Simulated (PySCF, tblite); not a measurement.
Species: C4H9N3Si.
Cartesian coordinates in Å at the GFN2-xTB level; atoms count from 1:
```xyz
17
C4H9N3Si angstrom
C     -1.5192    1.4740    0.8009
Si    -0.8873    0.2079   -0.4562
C     -1.6787   -1.4991   -0.2378
N      0.8432    0.0052   -0.1176
C      1.9515    0.1552   -0.8791
C      3.0011   -0.1432   -0.0473
N      2.4890   -0.4562    1.1614
N      1.2200   -0.3672    1.1135
H     -2.5915    1.6159    0.7136
H     -1.3044    1.1411    1.8129
H     -1.0442    2.4418    0.6665
H     -0.9192    0.6981   -1.8413
H     -1.3253   -2.2071   -0.9824
H     -2.7596   -1.4460   -0.3191
H     -1.4359   -1.9038    0.7414
H      1.8987    0.4479   -1.9059
H      4.0548   -0.1525   -0.2334
```

Theory: PBE0/def2-SVPD in PySCF (dipole) on a GFN2-xTB geometry, gas phase.

Take the most abundant isotopes and a rigid rotor. The values belong to one conformer with, in the numbering `[CH3:1][SiH:2]([CH3:3])[n:4]1[cH:5][cH:6][n:7][n:8]1`, C1–Si2–N4–C5 -123°.

(1) Give the principal moments of inertia and the rotational constants in MHz.

(2) Classify the top.

(3) What does the inertial defect say?

(4) Which lines would a microwave search look for?

Results:

(1) Ia = 148.87, Ib = 443.07, Ic = 460.56 u·Å²; 505379 MHz·u·Å²/I gives A = 3395, B = 1141, C = 1097 MHz.

(2) A near-prolate asymmetric top; Ray's κ = -0.962.

(3) Not planar: Δ = Ic − Ia − Ib = -131.38 u·Å². For a rigid frame Δ = −2 Σ m c², so Σ m c² = 65.69 u·Å² lies off the ab plane: 13.42 from hydrogen and 52.27 from heavier atoms. The atom farthest from that plane is 2.13 Å away.

(4) The dipole components are |μa| = 2.65 D, |μb| = 0.75 D, |μc| = 3.09 D. Intensities carry the squares of the components, which stand as 0.73 : 0.06 : 1.00 (a : b : c). Some lines, for components of 0.1 D or more:

```json
{"type": "a", "branch": "Q", "J(Ka,Kc)": "5(1,4) ← 5(1,5)", "MHz": "650", "lower level (cm⁻¹)": "1.185"}
{"type": "a", "branch": "R", "J(Ka,Kc)": "2(1,1) ← 1(1,0)", "MHz": "4519", "lower level (cm⁻¹)": "0.151"}
{"type": "c", "branch": "R", "J(Ka,Kc)": "1(1,0) ← 0(0,0)", "MHz": "4535", "lower level (cm⁻¹)": "0.000"}
{"type": "c", "branch": "Q", "J(Ka,Kc)": "5(2,4) ← 5(1,4)", "MHz": "6505", "lower level (cm⁻¹)": "1.206"}
{"type": "a", "branch": "R", "J(Ka,Kc)": "3(0,3) ← 2(0,2)", "MHz": "6711", "lower level (cm⁻¹)": "0.224"}
{"type": "a", "branch": "R", "J(Ka,Kc)": "3(2,1) ← 2(2,0)", "MHz": "6716", "lower level (cm⁻¹)": "0.528"}
{"type": "c", "branch": "Q", "J(Ka,Kc)": "2(2,1) ← 2(1,1)", "MHz": "6762", "lower level (cm⁻¹)": "0.302"}
{"type": "a", "branch": "R", "J(Ka,Kc)": "3(1,2) ← 2(1,1)", "MHz": "6778", "lower level (cm⁻¹)": "0.302"}
{"type": "b", "branch": "Q", "J(Ka,Kc)": "2(2,1) ← 2(1,2)", "MHz": "6892", "lower level (cm⁻¹)": "0.298"}
{"type": "a", "branch": "R", "J(Ka,Kc)": "4(3,2) ← 3(3,1)", "MHz": "8953", "lower level (cm⁻¹)": "1.131"}
{"type": "a", "branch": "R", "J(Ka,Kc)": "4(1,3) ← 3(1,2)", "MHz": "9037", "lower level (cm⁻¹)": "0.528"}
{"type": "a", "branch": "R", "J(Ka,Kc)": "5(1,5) ← 4(1,4)", "MHz": "11079", "lower level (cm⁻¹)": "0.815"}
{"type": "a", "branch": "R", "J(Ka,Kc)": "5(4,2) ← 4(4,1)", "MHz": "11191", "lower level (cm⁻¹)": "1.961"}
{"type": "b", "branch": "Q", "J(Ka,Kc)": "5(3,2) ← 5(2,3)", "MHz": "11363", "lower level (cm⁻¹)": "1.424"}
{"type": "c", "branch": "Q", "J(Ka,Kc)": "4(3,2) ← 4(2,2)", "MHz": "11372", "lower level (cm⁻¹)": "1.050"}
{"type": "b", "branch": "Q", "J(Ka,Kc)": "3(3,1) ← 3(2,2)", "MHz": "11379", "lower level (cm⁻¹)": "0.752"}
{"type": "c", "branch": "R", "J(Ka,Kc)": "3(2,2) ← 2(1,2)", "MHz": "13606", "lower level (cm⁻¹)": "0.298"}
{"type": "b", "branch": "Q", "J(Ka,Kc)": "5(4,2) ← 5(3,3)", "MHz": "15928", "lower level (cm⁻¹)": "1.803"}
{"type": "b", "branch": "R", "J(Ka,Kc)": "3(3,1) ← 2(2,0)", "MHz": "18092", "lower level (cm⁻¹)": "0.528"}
{"type": "c", "branch": "R", "J(Ka,Kc)": "3(3,0) ← 2(2,0)", "MHz": "18092", "lower level (cm⁻¹)": "0.528"}
{"type": "b", "branch": "R", "J(Ka,Kc)": "4(3,2) ← 3(2,1)", "MHz": "20329", "lower level (cm⁻¹)": "0.752"}
{"type": "c", "branch": "R", "J(Ka,Kc)": "4(3,2) ← 3(2,2)", "MHz": "20332", "lower level (cm⁻¹)": "0.752"}
{"type": "b", "branch": "Q", "J(Ka,Kc)": "5(5,1) ← 5(4,2)", "MHz": "20481", "lower level (cm⁻¹)": "2.334"}
{"type": "b", "branch": "R", "J(Ka,Kc)": "5(3,3) ← 4(2,2)", "MHz": "22563", "lower level (cm⁻¹)": "1.050"}
{"type": "c", "branch": "R", "J(Ka,Kc)": "5(3,2) ← 4(2,2)", "MHz": "22564", "lower level (cm⁻¹)": "1.050"}
{"type": "c", "branch": "R", "J(Ka,Kc)": "4(4,0) ← 3(3,0)", "MHz": "24882", "lower level (cm⁻¹)": "1.131"}
{"type": "b", "branch": "R", "J(Ka,Kc)": "5(4,2) ← 4(3,1)", "MHz": "27120", "lower level (cm⁻¹)": "1.430"}
{"type": "c", "branch": "R", "J(Ka,Kc)": "5(4,2) ← 4(3,2)", "MHz": "27120", "lower level (cm⁻¹)": "1.430"}
```

Its lowest GFN2-xTB frequency is 14i cm⁻¹, too small to tell a flat minimum from a shallow saddle. These are rigid-rotor constants of the computed structure; measured ground-state constants (B0) also hold zero-point vibration. A rigid rotor knows nothing of internal rotation, which can split or shift real lines. Quadrupole hyperfine structure (14N) is left out.

One of the runs behind this, the TDDFT PBE0/def2-SVPD run (17 atoms in its input), took 2.4 min of wall time on one thread (processor not recorded).
